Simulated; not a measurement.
Trial structure: C2H12Si3 (intended: SMILES C[Si@@H]([SiH3])C[SiH3]), torsions set: Si3-Si2-C4-Si5 = -120 deg, H6-C1-Si2-Si3 = 120 deg, C1-Si2-Si3-H10 = 180 deg.

```xyz
17

C     -0.8418     0.6110     1.9233
Si     0.1708     0.4367     0.3657
Si     2.2476    -0.1747     0.9207
C     -0.6167    -0.8536    -0.7342
Si    -1.0823    -0.1026    -2.3803
H     -1.2183     1.6514     2.0046
H     -1.6996    -0.0914     1.8867
H     -0.2086     0.3766     2.8034
H      0.2051     1.7301    -0.3327
H      3.0531    -0.3145    -0.3012
H      2.8456     0.8472     1.7922
H      2.2018    -1.4609     1.6314
H     -1.5324    -1.2408    -0.2422
H      0.0953    -1.6890    -0.8941
H     -1.9938     1.0308    -2.1637
H      0.1269     0.3623    -3.0751
H     -1.7528    -1.1186    -3.2045
```
Charge 0, spin multiplicity 1.

Level of theory: PBE0/def2-TZVP, restricted.

After 43 energy evaluations the energy has fallen by 6.96 kcal/mol and the intended bonds are there. The end point (C1): minimum. The set torsions now read -173, 58, -179°.

Final geometry:
Bonds (Å): C1–Si2 1.877, C1–H6 1.092, C1–H7 1.093, C1–H8 1.093, Si2–Si3 2.348, Si2–C4 1.883, Si2–H9 1.494, Si3–H10 1.490, Si3–H11 1.490, Si3–H12 1.491, C4–Si5 1.873, C4–H13 1.096, C4–H14 1.096, Si5–H15 1.488, Si5–H16 1.488, Si5–H17 1.489; angles (°): Si2–C1–H6 110.7, Si2–C1–H7 111.1, Si2–C1–H8 111.0, H6–C1–H7 108.0, H6–C1–H8 107.9, H7–C1–H8 108.0, C1–Si2–Si3 110.4, C1–Si2–C4 111.4, C1–Si2–H9 109.0, Si3–Si2–C4 110.0, Si3–Si2–H9 107.6, C4–Si2–H9 108.3, Si2–Si3–H10 110.9, Si2–Si3–H11 111.4, Si2–Si3–H12 110.6, H10–Si3–H11 108.1, H10–Si3–H12 107.8, H11–Si3–H12 107.9, Si2–C4–Si5 115.3, Si2–C4–H13 108.9, Si2–C4–H14 108.7, Si5–C4–H13 108.9, Si5–C4–H14 108.0, H13–C4–H14 106.7, C4–Si5–H15 110.8, C4–Si5–H16 110.3, C4–Si5–H17 111.2, H15–Si5–H16 108.2, H15–Si5–H17 107.9, H16–Si5–H17 108.4.

Bonds are judged by distance (1.2 times the sum of covalent radii, 1.32 for bridging hydrogen, 1.5 where pieces are held stiffly; atoms across a flat four-ring of two O, N, S or halogen bridges, and doubly bridged s-block atoms, are not joined).

The first relaxation and Hessian took very roughly 22 core-minutes.
